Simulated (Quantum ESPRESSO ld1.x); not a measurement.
The numbers below are computed, except where a source is named.
Es+, configuration [Rn] 5f9 7s1 7p2 (not the ground configuration). Level of theory: Dirac Kohn-Sham, relativistic LDA (MacDonald-Vosko exchange, VWN5 correlation), spin-unpolarised, spherical densities, point nucleus; open shells are shared between the two j in proportion to 2j + 1 (ld1.x of Quantum ESPRESSO 7.5).

Spin-orbit splittings of the eigenvalues, e(l+1/2) - e(l-1/2), with zeta = 2 splitting/(2l+1) and mean radii in bohr:

shell  occ.  splitting (eV)  zeta (eV)  <r> j=l-1/2  <r> j=l+1/2
2p        6            5462       3642      0.04047      0.05165
3p        6            1285      856.6       0.1234       0.1434
3d       10           250.2      100.1       0.1230       0.1288
4p        6               ?          ?       0.2818       0.3202
4d       10           62.39      24.96       0.3138       0.3249
4f       14           17.30      4.943       0.3077       0.3130
5p        6           90.14      60.09       0.5969       0.6774
5d       10           13.51      5.404       0.7401       0.7674
5f        9           2.012     0.5750        1.048        1.076
6p        6           15.39      10.26        1.382        1.619
7p        2           1.860      1.240        3.680        4.249

Estimate the 4p splitting.

Answer. 347.8 eV (zeta = 231.9 eV).

Cost: the run behind this took 2.4 s on one thread (processor not recorded).
